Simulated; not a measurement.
Geometry optimisation, RKS LDA/def2-SVP.

input.yaml

```yaml
crystal:
  periodic: [false, false, false]
  atoms:
    - { symbol: C, position_ang: [2.5065, -1.3682, -0.1306] }
    - { symbol: C, position_ang: [1.5263, -1.1369, 0.602] }
    - { symbol: Te, position_ang: [-0.1168, -0.7996, 1.8779] }
    - { symbol: C, position_ang: [-1.2716, -0.2564, 0.2379] }
    - { symbol: Al, position_ang: [-0.8443, 1.5315, -0.4565] }
    - { symbol: F, position_ang: [-2.0533, 2.8906, -0.419] }
    - { symbol: H, position_ang: [3.2995, -1.487, -0.7932] }
    - { symbol: H, position_ang: [-1.1988, -0.9987, -0.5767] }
    - { symbol: H, position_ang: [-2.3974, -0.2277, 0.6236] }
    - { symbol: H, position_ang: [0.6332, 1.8012, -0.9625] }
basis:
  gaussian: { orbitals: def2-SVP }
hamiltonian:
  xc: lda
relax:
  f_tol: 0.015
  max_steps: 40
output:
  orbitals: {}
```

Command:

```bash
$ dft run input.yaml --threads 2 --pin off --max-ram 3072MiB --backend cpu --events-out ev --progress --plain --runs-dir out
```

Where does it end, and by what steps?

The forces met the threshold. After 14 steps the energy has fallen by 0.776 eV; F6 moved furthest, 0.73 Å. Joined: Te3–Al5.

```csv
step,energy less start (eV),largest force component (eV/Å),accepted
0,0.0000,3.139,yes
1,-0.5491,1.336,yes
2,-0.6740,0.413,yes
3,-0.7171,0.280,yes
4,-0.7451,0.270,yes
5,-0.7593,0.192,yes
6,-0.7700,0.130,yes
7,-0.7732,0.051,yes
8,-0.7720,0.120,no
9,-0.7745,0.021,yes
10,-0.7749,0.027,yes
11,-0.7750,0.033,yes
12,-0.7755,0.026,yes
13,-0.7757,0.020,yes
14,-0.7758,0.007,yes
```

```xyz
10
Properties=species:S:1:pos:R:3
C 2.484 -1.297 -0.058
C 1.508 -0.942 0.589
Te -0.072 -0.376 1.719
C -1.466 -0.296 0.020
Al -0.775 1.464 -0.409
F -1.677 2.735 0.189
H 3.347 -1.603 -0.641
H -1.282 -1.206 -0.584
H -2.477 -0.330 0.480
H 0.493 1.800 -1.302
```

Run time: 49 s on 2 CPU threads of a shared host.
